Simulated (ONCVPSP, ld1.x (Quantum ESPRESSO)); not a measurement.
**Hardness and transferability of assorted potentials**

Generated with ld1.x 7.5 (TM, RRKJ, ultrasoft, PAW), atompaw 4.2 or ONCVPSP 4.0.1. The cutoff is in Ry: for ld1.x and atompaw files where the sum of valence levels is converged to 10 mRy in a Bessel basis, for ONCV files where the hardest occupied wave has 1 mHa per electron of residual kinetic energy. The error is the largest all-electron minus pseudo excitation energy over each file’s own four to seven test configurations (ionisations up to +4, promotions, holes and added fractions of an electron), all of which were solved. The labels leave out finer settings (local radius, basis sizes, second energies), which also bear on the numbers. Spin-polarised tests are not counted. The rows are a selection from randomly drawn settings: files with unsolved tests, undetermined cutoffs or missed reference levels are left out.

A true bound ghost makes a file unfit for plane-wave use even where its test errors are small: the radial tests pick states by their node count and pass the ghost by.

```tsv
element	potential	cutoff (Ry)	largest error (meV)	bound ghosts
Be	ONCV, PBE, scalar-relativistic, rc 0.80/0.80 (sp), local smoothed, core correction no, reference 1s2 2s2, qcut 11.9/12.3, projectors 2/2	139	+4.9	none
C	ONCV, LDA (Perdew-Wang 92), scalar-relativistic, rc 1.35/1.55 (sp), local smoothed, core correction yes, reference 2s2 2p1.5, qcut 4.3/9.6, projectors 2/2	85	+190	none
Eu	ONCV, PBE, fully relativistic, rc 2.58/1.50/3.55 (spd), local smoothed, core correction yes, reference 5s2 5p6 5d1 6s1.75, qcut 6.5/5.1/3.5, projectors 2/2/1	78	+3.2	none
W	ONCV, PBE, scalar-relativistic, rc 3.00/1.20/2.80 (spd), local smoothed, core correction yes, reference 5p6 5d5 6s1, qcut 2.4/6.8/4.8, projectors 2/2/3	153	+141	s
Os	ONCV, PBE, fully relativistic, rc 1.45/1.65/2.05 (spd), local smoothed, core correction yes, reference 5s2 5p6 5d6 6s2, qcut 9.4/9.5/6.8, projectors 2/2/2	65	-55	none
Ra	ONCV, PBEsol, scalar-relativistic, rc 3.00/3.50/3.75 (spd), local smoothed, core correction yes, reference 6s2 6p6 7s1.5, qcut 3.7/3.2/2.6, projectors 2/2/2	9	-275	none
Pa	ONCV, PBEsol, scalar-relativistic, rc 2.35/2.05/3.20/1.80 (spdf), local smoothed, core correction yes, reference 5f2 6s2 6p6 6d1, qcut 6.1/4.6/5/11.2, projectors 2/2/2/2	81	-13	none
```

(1) Fill in the row for Ru: TM, PBEsol, scalar-relativistic, rc 2.20/1.95/1.95 (spd), local smoothed, core correction no, reference 4p6 4d6.5 5s0 5p0.

## Answers

(1) cutoff 50 Ry, largest error -30 meV, bound ghosts: s.

Run times: 8 timed runs behind this took 2.5 to 9.3 s of wall time each (median 7.7 s), on one thread (processor not recorded).
